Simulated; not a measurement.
Reaction (formal exchange of groups at the Si–In bond): `[F][In]([F])[SiH3]` + `[NH2][AlH][CH2][SiH3]` → `[NH2][Al]([SiH3])[CH2][SiH3]` + `[F][InH][F]`

Isolated molecules relaxed with PBE0-D4/def2-TZVP; ΔE leaves out vibrations. CCSD(T)/CBS adds triple-zeta CCSD(T) − MP2 to the extrapolated MP2 energy (def2 sets, frozen cores). Functionals use def2-TZVPP. Elements past krypton have def2 core potentials. For In outer-core shells are correlated without core-valence functions, which leaves a few kJ/mol of doubt a bond. One conformer a species, not always the lowest.

```csv
level,ΔE (eV)
PBE0-D4,0.34
MP2/def2-QZVPP,0.47
```

Question: What does CCSD(T)/CBS give? (Estimate.)

Answer: The calculation gave: +0.40 eV. The listed levels differ from it by -0.06, 0.07 eV.

Largest T1 diagnostic among the species: 0.017.

The D4 term adds −0.03 eV with B3LYP and −0.02 eV with PBE0; it sums over pairs of atoms, weighted by their polarisabilities, and B3LYP, whose exchange is more repulsive, gets the larger term.

B3LYP here is the variant with VWN-RPA as its local correlation; programs differ in this.

CCSD(T)/CBS has its own doubt, a few kJ/mol and more with outer-core shells, so smaller differences from it don't rank the levels.

Wall times of runs on species here (4 to 15 atoms): PBE0-D4/def2-TZVPP single point (4 runs), 2.3 to 3.6 s each on 2 to 4 threads, plus one NVIDIA H100 GPU for one of the runs; PBE0-D4/def2-TZVP vibrational analysis (3 runs), 33 s to 2.4 min each on 2 to 4 threads. They ran on AMD EPYC 7R13 or virtual AMD Turin (where recorded). Some hosts and some GPUs were shared with other jobs. The program was a development build.
